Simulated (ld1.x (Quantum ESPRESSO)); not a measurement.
Configuration tests for carbon (C) (ultrasoft)

ld1.x (Quantum ESPRESSO) 7.5 input, shortened:

```
&input
   title='C', zed=6., rel=1, dft='PZ', iswitch=3,
   config='[He] 2s2 2p2 3d-2'
 /
 &inputp
   pseudotype=3, tm=.true., lloc=-1, rcloc=1.25,
   nlcc=.false.,
   which_augfun='PSQ', rmatch_augfun_nc=.true.
 /
6
2S  1  0   2.00   0.00  1.25  1.50  0.0
2S  1  0   0.00  -0.65  1.25  1.50  0.0
2P  2  1   2.00   0.00  2.20  2.80  0.0
2P  2  1   0.00   0.20  2.20  2.80  0.0
3D  3  2  -2.00  -0.20  2.30  2.70  0.0
3D  3  2  -2.00   0.45  2.30  2.70  0.0
 &test
   configts(1)='2s2 2p2'
 /
```

Energies are relative to the spin-unpolarised reference configuration 2s2 2p2; without spin polarisation the order of configurations can differ from experiment. Spin-polarised rows fill each open shell by Hund’s rule, majority spin first.

Its overlap operator is not positive definite in a basis up to 400 Ry (lowest eigenvalue p -0.09, d -5.17), so the file is unfit for use: the generalised eigenproblem breaks down once the basis is large enough, and its test numbers describe a broken file.

| valence configuration | charge | ΔE all-electron (eV) | error AE − PS (meV) |
| --- | --- | --- | --- |
| 2s2 2p1 | +1 | 10.988 | +35 |
| 2s2 2p0 | +2 | 35.247 | +201 |
| 2s1 2p0 | +3 | 83.217 | +491 |
| 2s1 2p3 | 0 | 8.242 | +6.5 |
| 2s0 2p4 | 0 | 16.517 | +26 |
| 2s1 2p2 | +1 | 19.482 | +21 |
| 2s2 2p1.5 | +0.5 | 4.029 | +8.2 |
| 2s2 2p2 (spin-polarised) | 0 | -1.128 | +107 |
| 2s2 2p1 (spin-polarised) | +1 | 10.591 | +86 |

Levels in the configuration 2s2 2p2 (spin-polarised):

```json
{"level": "2s up", "all-electron (eV)": "-14.419", "pseudo (eV)": "-14.453"}
{"level": "2p up", "all-electron (eV)": "-6.142", "pseudo (eV)": "-6.178"}
{"level": "2s down", "all-electron (eV)": "-11.948", "pseudo (eV)": "-11.763"}
```

The ghost test of this file was not conclusive.

Time and hardware: the run behind this took 2.2 s on one thread (processor not recorded).
